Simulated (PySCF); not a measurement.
Structure problem from calculated spectra and properties.

Formula: CH8GeOSSi.

- 13C NMR: chemical shifts (computed TMS as zero) by class: 13.2 (1 C) ppm [GIAO HF/pcSseg-2]
- UV, first state: lowest singlet excitation: 5.42 eV (229 nm, f = 0.009) [TDDFT B3LYP/def2-SVPD]
- Dipole: 1.30 D [B3LYP/def2-SVPD]
- Rotational structure: rotational constants A, B, C: 2.467, 1.419, 1.046 GHz [PBE0-D3(BJ)/def2-SVP]
- Triplet: lowest triplet excitation (Tamm–Dancoff): 5.07 eV [TDA B3LYP/def2-SVPD]
- UV, strongest line: among the 10 lowest singlet transitions: S7 at 6.90 eV (180 nm, f = 0.047) [TDDFT B3LYP/def2-SVPD]
- NMR, other nuclei: isotropic shieldings of nuclei other than C and H, by class: 336 (1 O), 428 (1 Si), 695 (1 S), 1507 (1 Ge) ppm [GIAO HF/pcSseg-2]

Electronic properties: PySCF, gas phase, density fitting. Levels stand in brackets. One conformer (not necessarily the lowest) at the PBE0-D3(BJ)/def2-SVP geometry, without solvent, vibrations or thermal averaging. Relativistic effects, spin–orbit coupling among them, are left out although an element past zinc is present. Each NMR value is the plain mean over a class of atoms that symmetry, rotation or inversion makes alike.

Task: Propose a structure and show how it fits.

Result: Numbering: `[CH3:1][S:2][GeH2:3][O:4][SiH3:5]`. The one carbon: S-methyl carbon [C1] (13.2 ppm). The other shieldings belong to: 336 ppm, oxygen bonded to Ge and Si [O4]; 428 ppm, oxygen-bound silicon [Si5]; 695 ppm, sulfur bonded to C and Ge [S2]; 1507 ppm, germanium bonded to O, S and 2 H [Ge3]. S1 is mainly HOMO→LUMO (weight 0.73); the largest Löwdin shares of the orbital it empties are 0.72 on the sulfur bonded to C and Ge, 0.11 on the S-methyl carbon and 0.07 on the germanium bonded to O, S and 2 H, of the orbital it fills 0.21 on the sulfur bonded to C and Ge, 0.18 on the germanium bonded to O, S and 2 H, 0.14 on the oxygen-bound silicon and 0.12 on the oxygen bonded to Ge and Si. The optimised geometry has point group C1 and is an asymmetric top. Structure: `C[S][GeH2][O][SiH3]`. Computed isomers that give other values at the same levels: `CS[SiH2][O][GeH3]` (rotational constant A: 3.317 GHz; this holds for the one conformer computed). The assignments are read from this structure; whether some other isomer fits the data as well wasn't checked.

Conformer computed: `[CH3:1][S:2][GeH2:3][O:4][SiH3:5]`: C1–S2–Ge3–O4 -70°, S2–Ge3–O4–Si5 -30°.

Wall-clock times with 13 atoms in the input: HF/pcSseg-2 NMR shielding, 34 s; TDDFT B3LYP/def2-SVPD, 1.7 min; PBE0-D3(BJ)/def2-SVP geometry optimisation (2 runs), 1.9 to 4.5 min each. They ran on one thread of Arm Neoverse V2 (where recorded). Each time covers all that its run computed. Some hosts were shared with other jobs.
